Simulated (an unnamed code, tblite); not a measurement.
Removing and adding an electron: Fe tetrafluorophthalocyanine (C₃₂H₁₂F₄FeN₈). Charge 0, multiplicity 3. Geometry: PBE-D4/def2-SVP. The unnamed code, gas phase; energy differences of separate SCF runs; the oxidised species was run as a quartet alone; the reduced species was run as a doublet alone.

```xyz
57

F     5.746   -4.354    3.033
C     4.944   -3.755    2.135
C     5.204   -3.975    0.763
C     4.397   -3.372   -0.207
C     3.341   -2.558    0.234
C     3.100   -2.352    1.611
C     3.898   -2.948    2.595
C     1.945   -1.467    1.701
N     1.445   -1.065    2.858
C     0.398   -0.260    2.936
N    -0.330    0.282    1.885
C    -1.337    1.063    2.439
N    -2.261    1.761    1.800
C    -2.331    1.794    0.478
N    -1.500    1.143   -0.428
C    -1.947    1.465   -1.702
N    -1.447    1.062   -2.858
C    -0.400    0.258   -2.937
N     0.329   -0.283   -1.885
C     1.336   -1.064   -2.440
N     2.261   -1.762   -1.800
C     2.331   -1.795   -0.479
N     1.499   -1.145    0.427
C     1.253   -1.023   -3.893
C     2.029   -1.632   -4.889
C     1.656   -1.366   -6.209
F     2.361   -1.920   -7.212
C     0.564   -0.534   -6.546
C    -0.201    0.067   -5.539
C     0.157   -0.188   -4.206
C    -3.102    2.350   -1.611
C    -3.901    2.946   -2.595
C    -4.947    3.753   -2.134
F    -5.749    4.352   -3.031
C    -5.206    3.973   -0.762
C    -4.397    3.371    0.208
C    -3.342    2.557   -0.234
C    -1.252    1.023    3.893
C    -2.026    1.635    4.888
C    -1.652    1.370    6.209
F    -2.355    1.928    7.211
C    -0.561    0.537    6.545
C     0.202   -0.066    5.538
C    -0.158    0.187    4.205
H     6.048   -4.624    0.490
H     4.576   -3.525   -1.281
H     3.720   -2.795    3.668
H     2.882   -2.282   -4.652
H     0.338   -0.377   -7.610
H    -1.054    0.718   -5.775
H    -3.724    2.792   -3.668
H    -6.049    4.623   -0.487
H    -4.574    3.524    1.282
H    -2.879    2.286    4.652
H    -0.334    0.382    7.610
H     1.055   -0.717    5.774
Fe   -0.001   -0.001    0.000
```

The xTB rows come from tblite. Single mean-field runs in def2-SVP are fitted with def2-universal-jkfit. HOMO above LUMO, or a gap near zero within one spin, warns that the state may not be the lowest or that an electron is smeared out.

```csv
level,−HOMO (eV),vertical IE (eV),−LUMO (eV),vertical EA (eV),HOMO–LUMO gap (eV),IE − EA (eV),remarks
GFN1-xTB,–,12.56,–,9.18,–,3.38,–
GFN2-xTB,–,11.78,–,7.90,–,3.88,–
PBE-D4/def2-SVP,4.74,6.48,4.20,–,0.54,–,gap within one spin near zero (+1 quartet)
r2SCAN-D4/def2-SVP,5.01,6.61,4.03,–,0.98,–,gap within one spin near zero (+1 quartet)
PBE0-D4/def2-SVP,5.63,6.59,3.46,–,2.17,–,–
```

Run but left out: PBE-D4/def2-SVP, r2SCAN-D4/def2-SVP, PBE0-D4/def2-SVP (charge -1 doublet: ⟨S²⟩ 1.11 to 1.66, where a pure state has 0.75).   HOMO and LUMO are the levels of the spin that leaves or enters (xTB has no such levels and no spin-polarisation term). Other spin states of the ions may lie lower, which would lower the ionisation energy or raise the affinity. Raw xTB energy differences between charge states are shifted by several eV; the methods need an empirical correction for them.

Wall-clock times with 57 atoms in the input: PBE-D4/def2-SVP single point in the unnamed code (2 runs), 13 to 18 s each on one NVIDIA H100 GPU, with 4 threads; PBE0-D4/def2-SVP single point in the unnamed code (2 runs), 24 to 34 s each on one NVIDIA H100 GPU, with 4 threads; r2SCAN-D4/def2-SVP single point in the unnamed code (2 runs), 33 to 63 s each on one NVIDIA H100 GPU, with 4 threads. They ran on 4 threads of AMD EPYC 7R13, plus one NVIDIA H100 GPU. The times give a sense of scale, and aren't a controlled comparison. The hosts and some GPUs were shared, so the times are rough. The unnamed code was a development build.
